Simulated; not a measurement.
The structure below was handed to an optimiser as a first guess. [H3O2]+ (intended: SMILES O[OH2+]), every atom displaced at random, sigma 0.10 A.

```xyz
5

O      0.6380    -0.2905     0.3710
O     -0.4468     0.1728    -0.1850
H      1.4285    -0.2622    -0.2334
H     -0.6400     0.9212     0.3206
H     -0.9796    -0.5413    -0.2731
```
Charge +1, spin multiplicity 1.

Task: Does this structure survive relaxation with r2SCAN0/def2-TZVP, restricted, and what comes out?

Result: After 6 energy evaluations the energy has fallen by 17.7 kcal/mol and the intended bonds are there. The end point (Cs): minimum.

Final geometry:
```xyz
5

O      0.7399    -0.3512     0.4350
O     -0.3940     0.1888    -0.2354
H      1.4236    -0.2429    -0.2509
H     -0.7087     0.9342     0.3174
H     -1.0606    -0.5288    -0.2660
```

Bonds are judged by distance (1.2 times the sum of covalent radii, 1.32 for bridging hydrogen, 1.5 where pieces are held stiffly; atoms across a flat four-ring of two O, N, S or halogen bridges, and doubly bridged s-block atoms, are not joined).
